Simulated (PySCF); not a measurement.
PBE0-D3(BJ)/def2-SVP geometry optimisation, IEF-PCM water with PySCF 2.14 and geomeTRIC: [Ti(CN)6]3-, charge -3, multiplicity 2. Start (model start, shaken):

```
13

Ti    0.0000    0.0045   -0.0041
C    -0.0134   -0.0068    2.0551
N     0.0009    0.0201    3.2276
C    -0.0093    0.0073   -2.0646
N     0.0016   -0.0140   -3.2354
C     2.0804   -0.0202   -0.0069
N     3.2065   -0.0193   -0.0276
C    -2.0735   -0.0190    0.0041
N    -3.2327   -0.0028   -0.0377
C    -0.0081    2.0693    0.0017
N    -0.0230    3.2278   -0.0147
C    -0.0121   -2.0541   -0.0121
N    -0.0005   -3.2217   -0.0088
```

```json
{"step": "0", "E − E(start) / kcal mol⁻¹": "0.00", "largest force / Eh bohr⁻¹": "0.11275"}
{"step": "1", "E − E(start) / kcal mol⁻¹": "-17.79", "largest force / Eh bohr⁻¹": "0.01340"}
{"step": "2", "E − E(start) / kcal mol⁻¹": "-19.06", "largest force / Eh bohr⁻¹": "0.00221"}
{"step": "3", "E − E(start) / kcal mol⁻¹": "-19.16", "largest force / Eh bohr⁻¹": "0.00062"}
{"step": "4", "E − E(start) / kcal mol⁻¹": "-19.16", "largest force / Eh bohr⁻¹": "0.00045"}
{"step": "5", "E − E(start) / kcal mol⁻¹": "-19.18", "largest force / Eh bohr⁻¹": "0.00048"}
{"step": "6", "E − E(start) / kcal mol⁻¹": "-19.18", "largest force / Eh bohr⁻¹": "0.00034"}
```

The optimisation met its thresholds. End point:

```
13

Ti   -0.0046    0.0015   -0.0084
C    -0.0026   -0.0072    2.1941
N    -0.0022   -0.0113    3.3634
C    -0.0080    0.0191   -2.2109
N    -0.0096    0.0280   -3.3802
C     2.2164   -0.0084   -0.0107
N     3.3839   -0.0147   -0.0119
C    -2.2260   -0.0151   -0.0065
N    -3.3936   -0.0257   -0.0059
C    -0.0092    2.2038   -0.0003
N    -0.0117    3.3730    0.0030
C    -0.0066   -2.2013   -0.0214
N    -0.0092   -3.3706   -0.0280
```

Metal–donor distances, start → end: C2 2.059 → 2.203 Å, C4 2.061 → 2.203 Å, C6 2.081 → 2.221 Å, C8 2.074 → 2.221 Å, C10 2.065 → 2.202 Å, C12 2.059 → 2.203 Å.

No frequencies were computed, so the end point may be a saddle point.

The job took 8.6 min on one thread of Arm Neoverse V2 (shared host), with 199 basis functions and a peak of 1.4 GiB, launched as `OMP_NUM_THREADS=1 python lf_run.py task.json out`.
